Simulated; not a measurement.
Correlation energies from several functionals, in hartree. Species: Ga2+ [Ar] 3d10 4s1; Ag+ [Kr] 4d10; Te4+ [Kr] 4d10 5s2; Cn [Rn] 5f14 6d10 7s2; Ni24+ [He] 2s2. Calculated with a radial shooting solver on a logarithmic mesh with Libxc functionals: non-relativistic Kohn-Sham, exchange-only LDA, spin-polarised, spherical densities, point nucleus. Every spin shell is full or empty, so the densities are truly spherical. Functionals are evaluated on that one density, not self-consistently.

functional     Ga2+      Ag+     Te4+       Cn     Ni24+
PW92        -2.6601  -4.4080  -4.7769  -12.201  -0.45347
VWN5        -2.6730  -4.4275  -4.7978  -12.248  -0.45526
Wigner      -1.5302  -2.4681  -2.5931  -6.0860  -0.22033
Chachiyo    -2.6204  -4.3488  -4.7172  -12.082  -0.44929
PBE         -1.4010  -2.4526  -2.6431  -7.4162  -0.11090
PBEsol      -1.6043  -2.7760  -2.9910  -8.2389  -0.14001
LYP         -1.4178  -2.3435  -2.5128  -6.2563  -0.14049
PW91        -1.5235  -2.6496  -2.8625  -7.9206  -0.14516
TPSS        -1.4027  -2.4543  -2.6457  -7.4112  -0.11318
revTPSS     -1.4231  -2.4837  -2.6745  -7.4633  -0.11647
SCAN        -1.4121  -2.4490  -2.6398  -7.4754  -0.11883
r2SCAN      -1.4206  -2.4622  -2.6553  -7.4752  -0.11930
B95         -1.6864  -2.9776  -3.2639  -9.2830  -0.19756

Time and hardware: 5 timed runs behind this needed 0.05 to 0.32 s of wall time each (median 0.17 s), on one thread (processor not recorded).
